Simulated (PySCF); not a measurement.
# Static response to an electric field

Species: C4H8BrGa.
Geometry (PBE0-D3(BJ)/def2-SVP, Å), atoms numbered from 1 in this order:
```
atom  x, y, z in Å
Br1    1.4378    2.5560    2.5872
Ga2    0.5979    1.0603    1.0671
C3    -0.7450    1.2791   -0.3636
C4    -1.0082   -0.1988   -0.6887
C5     0.2759   -1.0485   -0.5786
C6     0.9789   -0.8555    0.7737
H7    -1.6481    1.8429   -0.0916
H8    -0.2777    1.8026   -1.2165
H9    -1.7528   -0.6000    0.0227
H10   -1.4489   -0.3234   -1.6921
H11    0.0351   -2.1087   -0.7649
H12    0.9630   -0.7465   -1.3900
H13    0.4943   -1.4468    1.5704
H14    2.0420   -1.1341    0.7641
```

Level: PBE0/def2-SVPD (PySCF), static field, nuclei fixed, core orbitals frozen in the response. The polarisability tensor in these axes (au):

```
x    87.23   5.73  16.13
y     5.73 104.36  18.46
z    16.13  18.46  99.07
```

Q: Give the principal values, the mean and the anisotropy Δα = √{½[(α1 − α2)² + (α2 − α3)² + (α1 − α3)²]}.

A: Principal values 74.30, 90.06 and 126.29 au; mean 96.88 au = 14.36 Å³ = 15.97 × 10⁻⁴⁰ C²·m²/J; Δα = 46.18 au (48 % of the mean).

Q: What is the dipole moment, and where does it point?

A: (-0.83, -1.48, -1.50) D, 2.26 D in size, pointing from the negative to the positive side. Measured along this direction, the outermost atoms are Br1 at the negative end and H11 and H10 at the positive end.

Q: Orientational against electronic polarisability at 250 K (dilute gas, rigid molecules)?

A: In Gaussian units μ²/3kT = 49.37 Å³ against 14.36 Å³, a ratio of 3.44; the Debye molar polarisation (4π/3)N_A(α + μ²/3kT) is 160.8 cm³/mol, leaving out the vibrational part.

Q: Rayleigh depolarisation ratio (linearly polarised light, static tensor)?

A: ρ = 3Δα²/(45ᾱ² + 4Δα²) = 6396.6/(422395 + 8528.8) = 0.0148.

Q: Sum over states: ᾱ = Σ f/ω², ω in Eh. What share falls to these 10 lowest TDDFT singlets (eV, f)? 4.58, 0.0001; 5.55, 0.0640; 6.13, 0.0000; 6.18, 0.0012; 6.33, 0.0139; 6.50, 0.0004; 6.67, 0.0475; 6.82, 0.0057; 7.02, 0.0050; 7.15, 0.1685.

A: They add up to 5.23 au, 5.4 % of the 96.88 au; the largest single term is 2.44 au, from the state at 7.15 eV. Terms in order: 0.00, 1.54, 0.00, 0.02, 0.26, 0.01, 0.79, 0.09, 0.08, 2.44 au. Higher excitations give the rest. The strengths listed sum to 0.306.

Q: Directions of the eigenvectors, and the extent of the frame along each?

A: Largest value along (0.37, 0.65, 0.66), where the nuclei span 5.78 Å; middle along (-0.61, 0.71, -0.36), 4.66 Å; least along (0.70, 0.27, -0.66), 2.80 Å. The response follows the extents in order.

One conformer (not necessarily the lowest) at the PBE0-D3(BJ)/def2-SVP geometry, without solvent, vibrations or thermal averaging. The calculation is non-relativistic, for gallium and bromine too.

Time and hardware: the TDDFT PBE0/def2-SVPD run behind this (14 atoms in its input) took 73 s of wall time on one thread (processor not recorded).
